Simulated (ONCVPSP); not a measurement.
# Plane-wave convergence, ONCV potential for Th (Z = 90)

* Element: thorium (Th)
* Generator: ONCVPSP 4.0.1
* Type: optimised norm-conserving Vanderbilt (ONCV)
* Functional: Wu-Cohen
* Relativity: scalar-relativistic
* Frozen core: [Xe] 4f14 5d10
* Valence charge: 12
* Reference configuration: 6s2 6p6 6d2.5 7s1.5
* Partial waves: 6s+7s: rc 2.90 bohr, ncon 4, nbas 8, qcut 4.5 1/bohr, 3 projectors, debl 0.9 Ha; 6p: rc 2.65 bohr, ncon 4, nbas 7, qcut 6.2 1/bohr, 2 projectors, debl 0.7 Ha; 6d: rc 2.95 bohr, ncon 4, nbas 8, qcut 3.7 1/bohr, 2 projectors, debl 3.2 Ha; f scattering state at 0.38 Ha: rc 2.25 bohr, ncon 4, nbas 9, qcut 4.7 1/bohr, local
* Local potential: the f channel
* Core correction: Teter function, fcfact 2.75, rcfact 1.55

In the p channel the program set the typed energies aside and used -0.840, 0.250 Ha. In the f channel the program set the typed energies aside and used -0.121 Ha.

Task: For each optimised wave give the share of its norm inside rc, the residual kinetic energy above qcut (Ha) and the cutoffs (Ha) for errors of 10, 1, 0.1 and 0.01 mHa per electron.

Result:

```json
{"wave": "6s", "norm inside rc": "0.989", "residual KE": "4.0e-07", "10 mHa": "2.3", "1 mHa": "5.8", "0.1 mHa": "7.4", "0.01 mHa": "8.7"}
{"wave": "7s", "norm inside rc": "0.177", "residual KE": "3.1e-06", "10 mHa": "2.1", "1 mHa": "6.2", "0.1 mHa": "8.1", "0.01 mHa": "9.4"}
{"wave": "s projector 3", "norm inside rc": "0.267", "residual KE": "3.2e-05", "10 mHa": "5.2", "1 mHa": "7.9", "0.1 mHa": "9.4", "0.01 mHa": "13.0"}
{"wave": "6p", "norm inside rc": "0.887", "residual KE": "5.7e-08", "10 mHa": "6.7", "1 mHa": "10.4", "0.1 mHa": "12.9", "0.01 mHa": "15.0"}
{"wave": "p projector 2", "norm inside rc": "0.160", "residual KE": "5.2e-08", "10 mHa": "6.4", "1 mHa": "10.7", "0.1 mHa": "13.3", "0.01 mHa": "15.5"}
{"wave": "6d", "norm inside rc": "0.500", "residual KE": "2.3e-06", "10 mHa": "3.2", "1 mHa": "4.3", "0.1 mHa": "5.3", "0.01 mHa": "6.3"}
{"wave": "d projector 2", "norm inside rc": "0.211", "residual KE": "1.5e-03", "10 mHa": "5.6", "1 mHa": "7.4", "0.1 mHa": "28.9", "0.01 mHa": "35.7"}
{"wave": "f projector 1", "norm inside rc": "0.830", "residual KE": "6.8e-02", "10 mHa": "41.7", "1 mHa": "67.8", "0.1 mHa": "86.2", "0.01 mHa": "127.4"}
```

The occupied waves need 10 Ha and 13 Ha for 1 and 0.1 mHa. The cutoffs count occupied waves only; projector 1 of the f channel, the hardest unoccupied one, needs 68 Ha at the loose tolerance. Note: ghosts flagged at negative energy: s at -156.0 eV, p at -67.3 eV; GHOST(+) flagged for d at 82.1 eV. A true bound ghost makes a file unfit for plane-wave use.

Timing: the ONCVPSP run behind this needed 5.4 s of wall time on one thread (processor not recorded).
